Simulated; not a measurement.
The curium ion Cm4+, configuration [Rn] 5f5.75 7p0.25 (fractional occupations, a model configuration).

Method: scalar-relativistic Kohn-Sham, RPBE, spin-unpolarised, spherical densities, finite nucleus; Fermi nuclear charge, rms radius 5.8153 fm; computed with a radial shooting solver on a logarithmic mesh with Libxc functionals.

Energy parts (eV):
| part | energy |
|---|---|
| total | -848914.00 |
| kinetic | 1015858.03 |
| electron-nucleus | -2160641.30 |
| Hartree | 309720.39 |
| exchange-correlation | -13851.11 |

Orbitals (lengths in bohr, moments of r in powers of bohr; r(90%) holds 90 % of the orbital's charge):
| orbital | occ. | eigenvalue (eV) | <1/r> | r(90%) | <r^2> |
|---|---|---|---|---|---|
| 1s | 2 | -128749.4 | 132.6 | 0.0238 | 0.0002317 |
| 2s | 2 | -24514.47 | 31.29 | 0.0841 | 0.003441 |
| 2p | 6 | -20069.11 | 25.51 | 0.0830 | 0.003149 |
| 3s | 2 | -6310.472 | 11.49 | 0.204 | 0.02204 |
| 3p | 6 | -5088.405 | 9.879 | 0.215 | 0.02404 |
| 3d | 10 | -4094.211 | 9.118 | 0.203 | 0.02010 |
| 4s | 2 | -1683.042 | 5.029 | 0.427 | 0.1008 |
| 4p | 6 | -1284.326 | 4.377 | 0.467 | 0.1189 |
| 4d | 10 | -906.1478 | 3.952 | 0.495 | 0.1290 |
| 4f | 14 | -514.2092 | 3.614 | 0.504 | 0.1249 |
| 5s | 2 | -416.9797 | 2.303 | 0.864 | 0.4199 |
| 5p | 6 | -290.9017 | 1.976 | 0.981 | 0.5361 |
| 5d | 10 | -164.0963 | 1.658 | 1.16 | 0.7277 |
| 5f | 5.75 | -48.0914 | 1.152 | 1.77 | 1.531 |
| 6s | 2 | -96.4849 | 1.005 | 1.86 | 1.933 |
| 6p | 6 | -64.7080 | 0.8124 | 2.27 | 2.831 |
| 7p | 0.25 | -25.4249 | 0.3629 | 4.86 | 13.44 |

The highest occupied level is 7p at -25.425 eV. Summed over all electrons, <r^2> = 48.72 bohr^2, which gives a Langevin (diamagnetic) susceptibility term of -38.6 x 10^-6 cm^3/mol. The density falls to 0.001 e/bohr^3 at r = 3.55 bohr.

Time and hardware: the run behind this took 0.19 s of wall time on one thread (processor not recorded).
